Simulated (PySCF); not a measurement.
NICS in isomers of C3H3FN2OS.

Definitions: NICS(0) = −σiso at the ring centroid; NICS(1) = −σiso and NICS(1)zz = −σzz at ±1 Å along the ring normal z. Level: GIAO PBE0/pcSseg-1 (PySCF, non-relativistic, gas phase) on the GFN2-xTB geometries, one conformer each. Atom numbers follow the mapped SMILES.

Task: Order these rings by mean NICS(1)zz, lowest (most negative) first (ppm).
A. ring C3–N4–N5–C6–O8 in `[CH3:1][S:2][c:3]1[n:4][n:5][c:6]([F:7])[o:8]1`
B. ring C3–N4–S5–C6–N8 in `[CH3:1][O:2][c:3]1[n:4][s:5][c:6]([F:7])[n:8]1`
C. ring C3–N4–N5–S6–C7 in `[CH3:1][O:2][c:3]1[n:4][n:5][s:6][c:7]1[F:8]`

Result: C (-24.9), B (-22.2), A (-20.4).

```tsv
SMILES	ring	NICS(0)	NICS(1)	NICS(1)zz	HOMA	rms pucker (Å)	ring atoms with four or more neighbours
COc1nnsc1F	5-membered ring with 2 N and S; formal bonds all aromatic	-10.8	-11.1	-24.9	–	0.00	0
COc1nsc(F)n1	5-membered ring with 2 N and S; formal bonds all aromatic	-12.2	-9.7	-22.2	–	0.00	0
CSc1nnc(F)o1	5-membered ring with 2 N and O; formal bonds all aromatic	-8.6	-8.2	-20.4	0.37	0.00	0
```

NICS(0) gives another order. The isotropic NICS(1) gives the same order. HOMA uses Krygowski's 1993 parameters; it is left out where a ring has a four-coordinate atom, a triple bond, no multiple bond or a kind of bond without parameters. NICS(1) and NICS(1)zz are means over the two faces.

Run times: 3 timed runs behind this (PBE0/pcSseg-1 NMR shielding; inputs of 11 atoms) needed 18 to 51 s of wall time each, on one thread of Arm Neoverse V2 (where recorded). Some hosts were shared, so the times are rough.
